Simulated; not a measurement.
C$_{3}$H$_{8}$BCl, SMILES `BC(C)(C)Cl`. Charge 0, multiplicity 1. The geometry is a stationary point of PBE0-D4/def2-TZVP.

```xyz
13

B     0.439   -0.980   -1.227
C     0.064    0.019   -0.088
C    -1.280    0.684   -0.068
C     0.741   -0.061    1.249
Cl    1.199    0.968   -1.292
H     1.362   -1.721   -1.067
H    -0.305   -1.107   -2.154
H    -1.961    0.035    0.492
H    -1.256    1.655    0.434
H    -1.683    0.805   -1.073
H     0.772    0.907    1.756
H     1.751   -0.460    1.165
H     0.157   -0.746    1.873
```

Task: What is the dipole moment at r2SCAN/def2-TZVPP? (Estimate.)

Result: Computed: 2.30 D, with components (-1.04, 0.63, 1.95) D in this frame, pointing from negative to positive charge.

Task: And with PBE, B3LYP, ωB97M-V? (An estimate is asked.)

Result: the program gave: PBE 2.22 D, B3LYP 2.24 D, ωB97M-V 2.25 D.

Task: Give the Mulliken charges with r2SCAN, B3LYP, ωB97M-V in def2-TZVPP. (Estimate.)

Result: the program gave:
| atom | r2SCAN | B3LYP | ωB97M-V |
| --- | --- | --- | --- |
| B1 | -0.16 | -0.18 | -0.29 |
| C2 | 0.24 | 0.17 | 0.06 |
| C3 | -0.15 | -0.24 | -0.28 |
| C4 | -0.15 | -0.24 | -0.28 |
| Cl5 | -0.13 | -0.13 | -0.06 |
| H6 | -0.01 | 0.02 | 0.07 |
| H7 | -0.01 | 0.02 | 0.07 |
| H8 | 0.06 | 0.09 | 0.11 |
| H9 | 0.05 | 0.09 | 0.12 |
| H10 | 0.07 | 0.11 | 0.12 |
| H11 | 0.05 | 0.09 | 0.12 |
| H12 | 0.07 | 0.11 | 0.12 |
| H13 | 0.06 | 0.09 | 0.11 |

B3LYP here is the variant with VWN-RPA as its local correlation; programs differ in this.

Wall times of runs on this molecule (13 atoms): PBE0-D4/def2-TZVPP single point, 3.3 s; wB97M-V/def2-TZVPP single point, 13 s; PBE0-D4/def2-TZVP relaxation, 31 s. They ran on 4 threads of Arm Neoverse V1. The hosts were shared with other jobs. The program was a development build.
